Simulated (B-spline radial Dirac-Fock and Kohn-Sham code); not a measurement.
Compton profile of Md¹⁸⁺

System: the Md¹⁸⁺ ion in the configuration [Xe] 4f14 5d10 5f3 6s2.

Input file task.json (cfg lists n, l and occupation; rrms is the nuclear radius in fm):

```json
{"items": [{
  "Z": 101,
  "q": 18,
  "cfg": [[1, 0, 2], [2, 0, 2], [2, 1, 6], [3, 0, 2], [3, 1, 6], [3, 2, 10], [4, 0, 2], [4, 1, 6], [4, 2, 10], [4, 3, 14], [5, 0, 2], [5, 1, 6], [5, 2, 10], [5, 3, 3], [6, 0, 2]],
  "A": 258,
  "rrms": 5.8921,
  "do": ["scatter"],
  "s": [0.0, 0.05, 0.1, 0.15, 0.2, 0.25, 0.3, 0.35, 0.4, 0.45, 0.5, 0.6, 0.7, 0.8, 0.9, 1.0, 1.1, 1.2, 1.4, 1.6, 1.8, 2.0, 2.5, 3.0, 3.5, 4.0, 5.0, 6.0],
  "pz": [0, 0.1, 0.2, 0.3, 0.4, 0.5, 0.6, 0.8, 1.0, 1.2, 1.4, 1.6, 1.8, 2.0, 2.5, 3.0, 4.0, 5.0, 7.0, 10.0, 15.0, 20.0, 30.0, 40.0, 60.0, 100.0],
  "hv_scatter": [2000, 5000, 8047.8, 10000, 20000, 30000, 100000, 1000000]
}]}
```

Run with: `python xray_run.py task.json out`

The computed values come from a radial B-spline solver: the impulse approximation on relativistic Hartree-Fock (Dirac-Fock) wave functions, averaged over the configuration. pz is in atomic units of momentum; subshell profiles are per electron, for a selection of subshells; open shells are spread over both j values by their weights.

```
 pz   J total   J 3p3/2   J 4f5/2   J 4f7/2   J 6s1/2
  0     5.567    0.0337    0.0395    0.0402     0.330
0.2     5.546    0.0337    0.0395    0.0402     0.321
0.3     5.520    0.0337    0.0395    0.0402     0.310
0.4     5.486    0.0337    0.0395    0.0402     0.296
0.5     5.443    0.0337    0.0395    0.0402     0.279
0.6     5.394    0.0337    0.0395    0.0402     0.260
0.8     5.281    0.0337    0.0395    0.0402     0.216
  1     5.157    0.0337    0.0395    0.0402     0.172
1.2     5.032    0.0337    0.0395    0.0402     0.132
1.4     4.911    0.0337    0.0395    0.0402    0.0990
1.6     4.797    0.0337    0.0395    0.0402    0.0752
1.8     4.687    0.0337    0.0395    0.0402    0.0599
  2     4.578    0.0337    0.0395    0.0402    0.0517
2.5     4.283    0.0336    0.0395    0.0402    0.0474
  3     3.927    0.0335    0.0395    0.0401    0.0451
  4     3.134    0.0332    0.0393    0.0400    0.0236
  5     2.504    0.0326    0.0388    0.0394   0.00934
  7     1.836    0.0303    0.0357    0.0360   0.00693
 10     1.220    0.0240    0.0260    0.0258   0.00164
 15    0.6205    0.0116    0.0104    0.0101  0.000862
 20    0.3595   0.00419   0.00342   0.00321  0.000250
 30    0.1490   0.00149  0.000356  0.000318  9.13e-05
 40   0.07324   0.00135  4.54e-05  3.87e-05  4.51e-05
 60   0.02451  0.000498  1.51e-06  1.16e-06  4.13e-06
100  0.006140  4.57e-05    < 1e-6    < 1e-6  2.41e-06
```

J(0) = 5.567. The 5d5/2 subshell gives the largest part, 12 %.

Mean momentum ⟨p⟩ by subshell (a.u.): 1s1/2 135, 2s1/2 47.9, 2p1/2 61.5, 2p3/2 46.2, 3s1/2 23.2, 3p1/2 27.6, 3p3/2 23.0, 3d3/2 27.6, 3d5/2 26.4, 4s1/2 12.5, 4p1/2 14.1, 4p3/2 12.3, 4d3/2 13.9, 4d5/2 13.4, 4f5/2 14.8, 4f7/2 14.6, 5s1/2 6.66, 5p1/2 7.20, 5p3/2 6.39, 5d3/2 6.78, 5d5/2 6.55, 5f5/2 6.48, 5f7/2 6.39, 6s1/2 3.86.
